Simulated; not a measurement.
The structure below was handed to an optimiser as a first guess. H9NSi3 (intended: SMILES N[SiH2][SiH2][SiH3]), flat 2D drawing taken as the geometry.

```xyz
13

N      3.3995     0.0000     0.0000
Si     1.3153     0.0000     0.0000
Si    -0.7688     0.0000     0.0000
Si    -2.8530     0.0000     0.0000
H      3.9217    -0.9044     0.0000
H      3.9217     0.9045     0.0000
H      1.3153    -1.4704     0.0000
H      1.3153     1.4703     0.0000
H     -0.7688    -1.4702     0.0000
H     -0.7688     1.4703     0.0000
H     -2.8530     1.4703     0.0000
H     -2.8530    -1.4703     0.0000
H     -4.3233     0.0000     0.0000
```
Charge 0, spin multiplicity 1.

Calculation: PBE0-D3(BJ)/def2-TZVP, restricted as run.

After 43 energy evaluations the energy has fallen by 1096.9 kJ/mol and the intended bonds are there. The end point (C1): minimum.

Final geometry:
```xyz
13

N      1.8963     0.0016     1.0791
Si     1.4985     0.3737    -0.5578
Si    -0.5892    -0.5754    -1.0222
Si    -2.1674     0.1664     0.5343
H      1.8380    -0.9518     1.3997
H      2.6636     0.4789     1.5255
H      2.4911    -0.0769    -1.5834
H      1.4179     1.8557    -0.6684
H     -0.4996    -2.0638    -0.9532
H     -1.0145    -0.2112    -2.4038
H     -2.2061     1.6535     0.5481
H     -3.5295    -0.3380     0.2089
H     -1.7990    -0.3127     1.8932
```

The run left the plane of its flat start without a push: numerical noise or an electronic solution of lower symmetry broke it. Bonds are judged by distance (1.2 times the sum of covalent radii, 1.32 for bridging hydrogen, 1.5 where pieces are held stiffly; atoms across a flat four-ring of two O, N, S or halogen bridges, and doubly bridged s-block atoms, are not joined).
